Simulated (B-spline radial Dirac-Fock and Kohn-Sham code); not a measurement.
K emission of Ra³⁺

System: radium as Ra³⁺ in the configuration 1s2 2s2 2p6 3s2 3p6 3d10 4s2 4p6 4d10 4f14 5s2 5p6 5d10 6s2 6p5.

The computed values come from a B-spline atomic structure program: independent-particle radiative and Coulomb Auger rates from relativistic LDA hole-state orbitals, with Dirac-Fock energies.

```
        line  multipole  energy (eV)  width (meV)  share (%)
        K-L1         M1      84670.5         62.6     0.0825
  Kα2 (K-L2)         E1      85425.2        22500       29.7
  Kα1 (K-L3)         E1      88464.6        36800       48.5
        K-M1         M1      99079.7         19.9     0.0263
  Kβ3 (K-M2)         E1      99419.1         4130       5.44
  Kβ1 (K-M3)         E1     100117.5         8120       10.7
Kβ5'' (K-M4)         E2     100658.7          133      0.176
 Kβ5' (K-M5)         E2     100801.4          156      0.206
Kβ2'' (K-N2)         E1     102845.0         1020       1.34
 Kβ2' (K-N3)         E1     103024.3         2050       2.69
        K-N4         E2     103267.9         37.8     0.0498
        K-N5         E2     103301.1         44.3     0.0583
        K-O2         E1     103710.5          229      0.302
        K-O3         E1            –          458      0.603
        K-P2         E1     103894.6         34.2     0.0450
        K-P3         E1     103901.4         67.4     0.0888
```

The listed lines hold 100.0 % of the radiative rate. A dash stands for an energy that rests on an unreliable hole state. The radiative width is 75.9 eV in the length form and 77.6 eV in the velocity form; the two differ because the transition energies are not eigenvalue differences of the potential that gave the orbitals. Kα2/Kα1 is 0.611 and Kβ/Kα is 0.278.
